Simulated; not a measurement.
One start relaxed at several levels (unnamed code in def2-TZVP with def2 ECPs; the program runs unrestricted): NbN, multiplicity 3.

```xyz
2

Nb    -0.0071    -0.0148    -1.1571
N      0.0071     0.0148     1.1571
```
Charge 0, spin multiplicity 3.

Bonds are judged by distance (1.2 times the sum of covalent radii, 1.32 for bridging hydrogen, 1.5 where pieces are held stiffly; atoms across a flat four-ring of two O, N, S or halogen bridges, and doubly bridged s-block atoms, are not joined).

The multiplicity alone is fixed; the levels may sit in different spatial states. CCSD(T) was run as well and is left out as doubtful (T1 = 0.060).

```
level         first stationary point  lowering from it (kcal/mol)  final structure  point group  N–Nb bonds (Å)  lowest mode (cm⁻¹)  rough cost (core-s, shared machine)
------------  ----------------------  ---------------------------  ---------------  -----------  --------------  ------------------  -----------------------------------
PBE                          minimum                          0.0       same bonds          C∞v           1.668                1075                                   70
r2SCAN                       minimum                          0.0       same bonds          C∞v           1.660                1091                                  200
B3LYP (VWN5)                 minimum                          0.0       same bonds          C∞v           1.658                1098                                   60
PBE0                         minimum                          0.0       same bonds          C∞v           1.645                1125                                   70
```

No other multiplicity that converged ends lower. Spin–orbit coupling is left out, which matters for heavy atoms.
PBE, B3LYP (VWN5): At the end point <S²> = 2.02.
r2SCAN: At the end point <S²> = 2.04.
PBE0: At the end point <S²> = 2.03.
